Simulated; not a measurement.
Reactions of C2H3NO2 (`N#COCO`).

Gas-phase electronic energies from the program, PBE0-D4/def2-TZVP geometries. CCSD(T)/CBS adds triple-zeta CCSD(T) − MP2 to the extrapolated MP2 energy (def2 sets, frozen cores). This one scheme is used for every species, atoms too. Functionals use def2-TZVPP. Open shells (•) are unrestricted, without spin–orbit coupling. Spin–orbit coupling would lower the free atoms: a little for C, O. Bonds to Br, Ga are less sure, by a few kJ/mol each and by 10 to 20 or more in all where they break to atoms, as the def2 sets lack core-valence functions. Scalar relativity is left out up to krypton. One conformer a species, not always the lowest.

```
                                        reaction  PBE-D4 (kcal/mol)  ωB97X-V (kcal/mol)
             `N#COCO` + `CBr` → `N#CCBr` + `OCO`              -10.8               -11.8
                         `N#COCO` → `OC1(O)C=N1`               15.9                16.3
  `N#COCO` + `F[SiH2]F` → `OC[SiH](F)F` + `N#CO`               -7.5                -6.2
                 `N#COCO` + NH₃ → `N#COCN` + H₂O               -6.2                -5.3
              `N#COCO` → 2 C• + 3 H• + N• + 2 O•              837.5               800.0
                          `N#COCO` → `NC(=O)C=O`              -34.6               -32.5
`N#COCO` + `[OH][GaH2]` → `N#C[O][GaH2]` + `OCO`               -7.6                -8.3
                 `N#COCO` + H–F → `N#COCF` + H₂O                2.3                 1.4
               `N#COCO` + `BO` → `OBCO` + `N#CO`              -11.7               -10.7
                          `N#COCO` → `N=C=C(O)O`               13.0                19.4
```

Problem. Give the CCSD(T)/CBS values in the same order. (Best estimate.)

Solution. Computed: -14.4, 17.6, -7.1, -6.3, 797.0, -30.0, -7.9, 2.3, -12.0, 19.2 kcal/mol.

Largest T1 diagnostic: 0.016, for `NC(=O)C=O`.

Wall times of runs on species here (2 to 9 atoms): PBE-D4/def2-TZVPP single point (19 runs), 0.2 to 4.3 s each on 2 to 4 threads; wB97X-V/def2-TZVPP single point (19 runs), 0.4 to 13 s each on 2 to 4 threads; CCSD(T)/def2-TZVPP single point (19 runs), 0.25 s to 3.1 min each on 2 to 4 threads, plus one NVIDIA H100 GPU for one of the runs; PBE0-D4/def2-TZVP vibrational analysis (16 runs), 0.8 s to 4.3 min each on 2 to 4 threads. They ran on various AMD EPYC, Arm Neoverse and Intel Xeon processors (where recorded). Some hosts and some GPUs were shared with other jobs. The program was a development build.
